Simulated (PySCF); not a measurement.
## Input and output

[WO3(CH3)]− (singlet). PySCF 2.14.0, RKS B3LYP, W def2-SVP with ECP60, O def2-SVP, C def2-SVP, H def2-SVP; non-relativistic Hamiltonian with scalar-relativistic core potentials where named; density fitting; no spin-orbit coupling. Purpose: singlet excitations, Tamm-Dancoff B3LYP.

```python
mol = gto.M(atom='''
W      0.00000     0.05866    -0.28316
O      1.46218     0.30235    -1.23155
O      0.00000     1.00414     1.20166
O     -1.46218     0.30235    -1.23155
C      0.00000    -2.01756     0.30755
H      0.00000    -2.67224    -0.58187
H      0.89413    -2.25698     0.90941
H     -0.89413    -2.25698     0.90941''',
    basis={'W': 'def2-SVP', 'O': 'def2-SVP', 'C': 'def2-SVP', 'H': 'def2-SVP'},
    ecp={'W': 'def2-SVP'},
    charge=-1, spin=0)
mf = dft.RKS(mol, xc='B3LYP')
mf.grids.atom_grid = (50, 194)
mf = mf.density_fit()  # fitting sets: W def2-universal-JKFIT, O def2-universal-JKFIT, C def2-universal-JKFIT, H def2-universal-JKFIT
mf.conv_tol = 1e-08; mf.max_cycle = 55
mf.kernel(dm0)  # dm0: converged density of the relaxed state
td = mf.TDA(); td.nstates = 8; td.kernel()
```

Run from Python with OMP_NUM_THREADS=2; the lines above give its settings. Where DIIS fails, smearing, a level shift and second-order steps follow.
It took 16 s on 2 threads of AMD EPYC 9R45 96-Core Processor (Zen 5) (shared host), from an already converged density.

(1) Where do the frontier levels lie, over both spins?

(2) What are the Mulliken charges and spins?

(3) Which singlet excitations follow (Tamm-Dancoff, 8 states)?

The geometry was relaxed with r2SCAN (W def2-SVP with ECP60, O def2-SVP, C def2-SVP, H def2-SVP).

Answers

(1) HOMO -2.53 eV, LUMO 4.20 eV. 

(2) 
| atom | charge (e) | spin (e) |
| --- | --- | --- |
| W1 | 0.845 | 0.000 |
| O2 | -0.495 | 0.000 |
| O3 | -0.496 | 0.000 |
| O4 | -0.495 | 0.000 |
| C5 | -0.440 | 0.000 |
| H6 | 0.027 | 0.000 |
| H7 | 0.027 | 0.000 |
| H8 | 0.027 | 0.000 |

(3) 
| state | eV | oscillator strength |
| --- | --- | --- |
| 1 | 5.18 | 0.0000 |
| 2 | 5.18 | 0.0001 |
| 3 | 5.47 | 0.0000 |
| 4 | 5.49 | 0.0083 |
| 5 | 5.61 | 0.0080 |
| 6 | 5.61 | 0.0082 |
| 7 | 6.02 | 0.0000 |
| 8 | 6.21 | 0.0030 |
For an anion in a basis without diffuse functions, states above the detachment energy aren't bound: they are resonances at best, or continuum confined by the basis.
Functionals without range separation put charge-transfer states too low; the basis has no diffuse functions.
